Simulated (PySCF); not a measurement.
Trends in electronic spectra. Method: TDDFT CAM-B3LYP/def2-SVPD, vertical, gas phase, core orbitals frozen in the response, def2 core potentials past Kr (PySCF 2.14.0, density-fitted response routines). Geometries: PBE0-D3(BJ)/def2-SVP; one conformer of each isolated species. Triplets are in the Tamm–Dancoff approximation. Atoms past krypton carry core potentials; spin–orbit coupling is left out.

Question: Rank by computed lowest singlet excitation energy, highest first.
A. `[O+]#[C-]->[Ru]([Br])([Br])(<-[C-]#[O+])(<-[C-]#[O+])<-[C-]#[O+]`
B. `[SiH3]S[SiH2][CH2][GeH3]`
C. `OC[C@H]1CCCCO1`
D. `O=C(OCC(C)C)C`

Answer: C (7.29 eV), B (6.14 eV), D (5.96 eV), A (3.80 eV).

```json
{"SMILES": "OC[C@H]1CCCCO1", "S1 (eV)": "7.29", "HOMO (eV)": "-8.89", "gap (eV)": "10.18", "first f ≥ 0.01 (nm)": "165", "f (S1)": "0.002", "S1 mainly": "H→L (72%)"}
{"SMILES": "[SiH3]S[SiH2][CH2][GeH3]", "S1 (eV)": "6.14", "HOMO (eV)": "-8.64", "gap (eV)": "9.26", "first f ≥ 0.01 (nm)": "202", "f (S1)": "0.020", "S1 mainly": "H→L (44%)"}
{"SMILES": "CC(=O)OCC(C)C", "S1 (eV)": "5.96", "HOMO (eV)": "-9.52", "gap (eV)": "10.71", "first f ≥ 0.01 (nm)": "159", "f (S1)": "0.001", "S1 mainly": "H→L+1 (76%)"}
{"SMILES": "[O+]#[C-]->[Ru]([Br])([Br])(<-[C-]#[O+])(<-[C-]#[O+])<-[C-]#[O+]", "S1 (eV)": "3.80", "HOMO (eV)": "-8.79", "gap (eV)": "7.14", "first f ≥ 0.01 (nm)": "274", "f (S1)": "0.002", "S1 mainly": "H-1→L (69%)"}
```

H and L stand for HOMO and LUMO.

- `OC[C@H]1CCCCO1`: Löwdin shares by element: HOMO oxygen 49%, carbon 18% or more (atoms not listed hold the other 33%); LUMO carbon 29% or more, hydrogen 7% or more (atoms not listed hold the other 64%).
- `[SiH3]S[SiH2][CH2][GeH3]`: Löwdin shares by element: HOMO sulfur 70%, silicon 19%; LUMO germanium 26%, sulfur 16%, silicon 12% or more, hydrogen 7% or more (atoms not listed hold the other 39%).
- `CC(=O)OCC(C)C`: S1 has the pattern of n→π* at C=O.
- `[O+]#[C-]->[Ru]([Br])([Br])(<-[C-]#[O+])(<-[C-]#[O+])<-[C-]#[O+]`: for S1 the Löwdin share of ruthenium is 16% in HOMO-1 and 18% in LUMO.

Without π bonds the low states are Rydberg-like; a valence basis with one diffuse set may place them up to an eV too high.

Timing: 4 timed runs behind this (TDDFT CAM-B3LYP/def2-SVPD; inputs of 11 to 20 atoms) took 94 s to 5.2 min of wall time each, on one thread of various Arm Neoverse and Intel Xeon processors (where recorded). Some hosts were shared with other jobs, which can slow a run.
